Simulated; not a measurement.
All-electron atom: Th+ in [Rn] 6d2 7s1 (not the ground configuration). All-electron calculation, Dirac Kohn-Sham, PBEsol, spin-unpolarised, spherical densities, finite nucleus; open shells fill j = l - 1/2 first; Fermi nuclear charge, rms radius 5.7848 fm. Program: a radial shooting solver on a logarithmic mesh with Libxc functionals.

Spin-orbit splittings of the eigenvalues, e(l+1/2) - e(l-1/2), with zeta = 2 splitting/(2l+1) and mean radii in bohr:

[
 {"shell": "2p", "occ.": "6", "splitting (eV)": "3431", "zeta (eV)": "2287", "<r> j=l-1/2": "0.04747", "<r> j=l+1/2": "0.05742"},
 {"shell": "3p", "occ.": "6", "splitting (eV)": "785.7", "zeta (eV)": "523.8", "<r> j=l-1/2": "0.1431", "<r> j=l+1/2": "0.1610"},
 {"shell": "3d", "occ.": "10", "splitting (eV)": "161.3", "zeta (eV)": "64.53", "<r> j=l-1/2": "0.1390", "<r> j=l+1/2": "0.1444"},
 {"shell": "4p", "occ.": "6", "splitting (eV)": "202.6", "zeta (eV)": "135.1", "<r> j=l-1/2": "0.3304", "<r> j=l+1/2": "0.3665"},
 {"shell": "4d", "occ.": "10", "splitting (eV)": "37.48", "zeta (eV)": "14.99", "<r> j=l-1/2": "0.3644", "<r> j=l+1/2": "0.3753"},
 {"shell": "4f", "occ.": "14", "splitting (eV)": "9.557", "zeta (eV)": "2.731", "<r> j=l-1/2": "0.3677", "<r> j=l+1/2": "0.3732"},
 {"shell": "5p", "occ.": "6", "splitting (eV)": "46.52", "zeta (eV)": "31.01", "<r> j=l-1/2": "0.7286", "<r> j=l+1/2": "0.8078"},
 {"shell": "5d", "occ.": "10", "splitting (eV)": "6.846", "zeta (eV)": "2.739", "<r> j=l-1/2": "0.9137", "<r> j=l+1/2": "0.9422"},
 {"shell": "6p", "occ.": "6", "splitting (eV)": "7.860", "zeta (eV)": "5.240", "<r> j=l-1/2": "1.719", "<r> j=l+1/2": "1.942"},
 {"shell": "6d", "occ.": "2", "splitting (eV)": "0.5884", "zeta (eV)": "0.2354", "<r> j=l-1/2": "2.866", "<r> j=l+1/2": "2.989"}
]

The calculation behind this took 0.17 s on one thread (processor not recorded).
